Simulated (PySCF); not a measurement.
Sn(H)(F)2(OMe) (CH4F2OSn), SMILES [F][SnH]([O]C)[F].

Coordinates come from a B3LYP-D3(BJ)/def2-SVP optimisation. The def2 effective core potentials stand for the cores of Sn; spin–orbit coupling is left out. One conformer was computed; it need not be the lowest.

Two levels are set side by side: TDDFT-PBE/def2-SVPD (PySCF) and TDDFT-B3LYP/def2-SVPD (PySCF). Vertical, same geometry. The lowest singlet is HOMO→LUMO 100 % with PBE and HOMO→LUMO 99 % with the other functional; states are paired by order. Differences are taken from unrounded values.

| quantity | TDDFT-PBE |
|---|---|
| lowest singlet excitation (eV) | 4.13 |
| lowest triplet excitation (TDA) (eV) | 3.84 |
| first bright state (f over 0.05) (eV) | 5.04 |
| its oscillator strength | 0.05 |

Question: These are the TDDFT-PBE values. What does TDDFT-B3LYP give? (Estimate from the structure and the level; the computed values follow.)

Answer: 
```
quantity                               TDDFT-B3LYP  TDDFT-PBE minus TDDFT-B3LYP
-------------------------------------  -----------  ---------------------------
lowest singlet excitation (eV)                4.82                        -0.70
lowest triplet excitation (TDA) (eV)          4.46                        -0.63
first bright state (f over 0.05) (eV)         5.72                        -0.68
its oscillator strength                       0.07                        -0.01
```

A lower first singlet is the usual sign of a functional without exact exchange. Differences between two approximate levels are no errors against the true value.

Rough cost on one machine, each run with all the roots and properties that it gave: TDDFT-B3LYP against TDDFT-PBE about 4 times.
